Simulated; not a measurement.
Results of a calculation; reference values are marked as such.
Ir XLIII, configuration [Ar] 3d10 4s2 4p5. Level of theory: scalar-relativistic Kohn-Sham, r2SCAN, spin-polarised, spherical densities, finite nucleus; open shells are filled with parallel spins first (spin-orbit coupling, left out, can overturn this in heavy ions); meta-GGA in the generalised Kohn-Sham scheme; Fermi nuclear charge, rms radius 5.4032 fm (a radial shooting solver on a logarithmic mesh with Libxc functionals).

Normalised radial functions P(r) = r R(r), r in bohr:

r	4d up	4d down
0.001188	0.0000	0.0000
0.001703	0.0001	0.0001
0.002442	0.0003	0.0003
0.0035	0.0009	0.0009
0.005016	0.0023	0.0023
0.00719	0.0059	0.0059
0.01031	0.0152	0.0152
0.01477	0.0382	0.0383
0.02117	0.0921	0.0922
0.0301	0.2049	0.2051
0.04315	0.4233	0.4237
0.06185	0.7614	0.7621
0.08864	1.1062	1.1069
0.1271	1.1035	1.1036
0.1821	0.3160	0.3147
0.261	-1.0748	-1.0761
0.3741	-1.8503	-1.8500
0.5363	-1.2187	-1.2182
0.7686	-0.3051	-0.3062
1.102	-0.0218	-0.0220

4d up (empty): eigenvalue -1935.2 eV, 1 radial node at r = 0.199 bohr, <r> = 0.387 bohr, 90 % of the charge inside 0.562 bohr. 4d down (empty): eigenvalue -1930.1 eV, 1 radial node at r = 0.199 bohr, <r> = 0.387 bohr, 90 % of the charge inside 0.562 bohr.

Time and hardware: the run behind this needed 0.19 s (wall time) on one thread (processor not recorded).
